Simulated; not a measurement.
Consider the formal exchange of groups at a Te–Si bond: `C[SiH2][Te]C` + `BC` → `CB[Te]C` + `C[SiH3]`.

Gas-phase electronic energies from the program, PBE0-D4/def2-TZVP geometries. CCSD(T)/CBS adds triple-zeta CCSD(T) − MP2 to the extrapolated MP2 energy (def2 sets, frozen cores). This one scheme is used for every species. DFT in def2-TZVPP. B3LYP here is the variant with VWN-RPA as its local correlation; programs differ in this. def2 core potentials past Kr. For Te outer-core shells are correlated without core-valence functions, which leaves a few kJ/mol of doubt a bond. One conformer a species, not always the lowest.

Question: Is it downhill or uphill in electronic energy at CCSD(T)/CBS, and by how much? (Best estimate.)

Answer: the program gave: Downhill: ΔE = -0.24 eV.

Question: What do these levels give: r2SCAN-D4, ωB97M-V, B2PLYP, r2SCAN, B3LYP, CCSD/def2-TZVPP, CCSD(T)/def2-TZVPP, HF/def2-QZVPP, SCS-MP2/def2-QZVPP, HF/CBS(def2), MP2/CBS(def2), CCSD/CBS(def2)? (Estimate.)

Answer: The calculation gave: r2SCAN-D4 -0.26, ωB97M-V -0.19, B2PLYP -0.25, r2SCAN -0.27, B3LYP -0.23, CCSD/def2-TZVPP -0.25, CCSD(T)/def2-TZVPP -0.29, HF/def2-QZVPP -0.09, SCS-MP2/def2-QZVPP -0.21, HF/CBS(def2) -0.09, MP2/CBS(def2) -0.21, CCSD/CBS(def2) -0.20 eV.

Largest T1 diagnostic among the species: 0.013.

From PBE to PBE0 (25 % exact exchange), in def2-TZVPP and without D4, ΔE moves by +0.06 eV. In def2-TZVPP, CCSD(T) changes the Hartree–Fock value by −0.20 eV (the triples alone add −0.04 eV) and MP2 changes it by −0.16 eV.

Wall times of runs on species here (7 to 12 atoms): PBE0-D4/def2-TZVPP single point (4 runs), 0.7 to 2.7 s each; wB97M-V/def2-TZVPP single point (4 runs), 2.7 to 11 s each; PBE0-D4/def2-TZVP relaxation (4 runs), 2.9 to 28 s each; PBE0-D4/def2-TZVP vibrational analysis (3 runs), 18 to 99 s each. They ran on 2 to 4 threads of various Arm Neoverse and Intel Xeon processors (where recorded). Some hosts were shared with other jobs. The program was a development build.
